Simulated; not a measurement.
The numbers below are computed, except where a source is named.
Q: These are the eigenvalues of the occupied orbitals of an atom or ion with whole-number occupations (eV). Level of theory: scalar-relativistic Kohn-Sham, RPBE, spin-polarised, spherical densities, point nucleus (a radial shooting solver on a logarithmic mesh with Libxc functionals).

1s up: -116131.9
1s down: -116131.9
2s up: -21727.45
2s down: -21727.41
2p up: -18039.10
2p down: -18039.04
3s up: -5498.139
3s down: -5497.745
3p up: -4474.848
3p down: -4474.433
3d up: -3590.841
3d down: -3590.513
4s up: -1413.592
4s down: -1413.288
4p up: -1079.522
4p down: -1079.256
4d up: -744.4606
4d down: -744.1707
4f up: -389.3226
4f down: -388.9000
5s up: -327.2770
5s down: -325.9455
5p up: -224.5321
5p down: -222.7893
5d up: -116.8201
5d down: -114.4525
6s up: -66.8915
6s down: -62.8115
6p up: -41.7234
6p down: -37.9191
5f up: -21.7300
7s up: -17.3146
7s down: -16.5981

Which element is it, and in what charge state? The configuration may be excited. Open shells, if any, are filled with parallel spins first.

A: Z = 92, uranium, charge +2: U2+ in [Hg] 5f4 6p4 7s2. The list shows which subshells hold electrons but not how many an open one holds; the 1s level, -4267.8 hartree, gives Z - s = 92.4 by -(Z - s)^2/2, which with screening and relativity narrows Z to a few neighbours, and the depths of the outer levels then fix element, charge and occupations together.

Timing: the calculation behind this needed 0.42 s of wall time on one thread (processor not recorded).
